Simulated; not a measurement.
Values are calculated unless marked as measured or tabulated.
The beryllium ion Be2+, 2 electrons, occupied as 1s1 2p1 (not the ground configuration).

Code: a radial shooting solver on a logarithmic mesh with Libxc functionals. Model: scalar-relativistic Kohn-Sham, BLYP, spin-unpolarised, spherical densities, finite nucleus; Fermi nuclear charge, rms radius 2.519 fm.

Energy parts (hartree):
| part | energy |
|---|---|
| total | -8.95186 |
| kinetic | 8.92541 |
| electron-nucleus | -18.82422 |
| Hartree | 2.26491 |
| exchange-correlation | -1.31796 |

Orbitals (lengths in bohr, moments of r in powers of bohr):
\begin{tabular}{lrrr}
orbital & occ. & eigenvalue (hartree) & <r^4> \\ \hline
1s & 1 & -6.11994 & 0.1049 \\
2p & 1 & -0.91497 & 20.39 \\
\end{tabular}

The highest occupied level is 2p at -24.898 eV. The electron density at the nucleus is 20.02 e/bohr^3 (large components only). The density falls to 0.001 e/bohr^3 at r = 2.93 bohr. Summed over all electrons, <r^2> = 3.433 bohr^2, which gives a Langevin (diamagnetic) susceptibility term of -2.72 x 10^-6 cm^3/mol.

Empty levels of this run are not shown, since the potential may be unsettled where no density lies.

Cost: the run behind this took 0.27 s (wall time) on one thread (processor not recorded).
